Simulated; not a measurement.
Relaxation path of C2H6AlN (drawn as [H]/N=C\[CH2][AlH2]; pre-relaxed with B3LYP (VWN5)/def2-TZVP). Level of theory: frozen-core MP2/def2-TZVP, restricted.

SMILES: [CH2](/C=N\[H])[AlH2]
```xyz
10

C     -0.8702    -0.3174     0.7900
C     -0.0566    -0.6426    -0.4174
Al     1.5285     0.5548    -0.4210
N     -1.8771     0.4541     0.8867
H     -0.5224    -0.7722     1.7234
H     -0.6299    -0.4955    -1.3362
H      0.2925    -1.6794    -0.3744
H      2.6325     0.3791     0.6952
H      1.6445     1.6843    -1.5198
H     -2.1417     0.8347    -0.0266
```
Charge 0, spin multiplicity 1.

Energy above the end point at the optimiser's evaluations (trial steps that it rejected included):

```csv
evaluation,kcal/mol
1,23.39
2,23.28
4,23.20
5,23.17
6,23.10
8,23.01
9,22.96
10,22.87
11,22.71
13,22.34
14,22.03
15,21.63
17,19.62
18,17.56
19,17.62
21,15.89
22,15.18
23,14.96
25,14.42
26,13.92
27,13.25
29,10.46
30,8.59
31,7.12
32,4.64
34,0.86
35,0.39
36,0.03
38,0.00
39,0.00
```

Distances along the way (Å):

```csv
evaluation,C2–Al3,Al3–N4
1,1.99,3.65
8,1.98,3.24
16,2.16,2.11
23,2.73,1.88
31,3.78,1.79
39,4.13,1.79
```

Outcome: it rearranges (lost C2–Al3; formed Al3–N4), SMILES C=C[NH][AlH2]; minimum (Cs). On the way the run lingered on a plateau 23.2 kcal/mol above its end. The multiplicity was held at 1; other spin states were not compared, and one may lie lower.
